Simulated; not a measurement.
One start relaxed at several levels (unnamed code in def2-TZVP; correlated levels with the program's default frozen cores; r2SCANh unrestricted, CAM-B3LYP unrestricted, MP2 restricted, CCSD(T) restricted): hydrogen bromide, multiplicity 1.

```xyz
2

Br     0.7058     0.0103     0.0185
H     -0.7058    -0.0103    -0.0185
```
Charge 0, spin multiplicity 1.

MP2 started from a stationary point reached with r2SCANh/def2-TZVP; CCSD(T) started from a stationary point reached with r2SCANh/def2-TZVP. Bonds are judged by distance (1.2 times the sum of covalent radii, 1.32 for bridging hydrogen, 1.5 where pieces are held stiffly; atoms across a flat four-ring of two O, N, S or halogen bridges, and doubly bridged s-block atoms, are not joined).

```json
[
 {"level": "r2SCANh", "first stationary point": "minimum", "lowering from it (kcal/mol)": "0.0", "final structure": "same bonds", "point group": "C∞v", "Br–H bonds (Å)": "1.418", "lowest mode (cm⁻¹)": "2674", "rough cost (core-s, shared machine)": "10"},
 {"level": "CAM-B3LYP", "first stationary point": "minimum", "lowering from it (kcal/mol)": "0.0", "final structure": "same bonds", "point group": "C∞v", "Br–H bonds (Å)": "1.419", "lowest mode (cm⁻¹)": "2668", "rough cost (core-s, shared machine)": "10"},
 {"level": "MP2", "first stationary point": "minimum", "lowering from it (kcal/mol)": "0.0", "final structure": "same bonds", "point group": "C∞v", "Br–H bonds (Å)": "1.413", "lowest mode (cm⁻¹)": "2734", "rough cost (core-s, shared machine)": "7 (from a pre-relaxed start)"},
 {"level": "CCSD(T)", "first stationary point": "minimum", "lowering from it (kcal/mol)": "0.0", "final structure": "same bonds", "point group": "C∞v", "Br–H bonds (Å)": "?", "lowest mode (cm⁻¹)": "?", "rough cost (core-s, shared machine)": "30 (from a pre-relaxed start)"}
]
```

Estimate the withheld CCSD(T) entries.


- CCSD(T), Br–H bonds (Å): 1.421
- CCSD(T), lowest mode (cm⁻¹): 2665

No other multiplicity that converged ends lower.
r2SCANh, CAM-B3LYP: At the end point <S²> = 0.00.
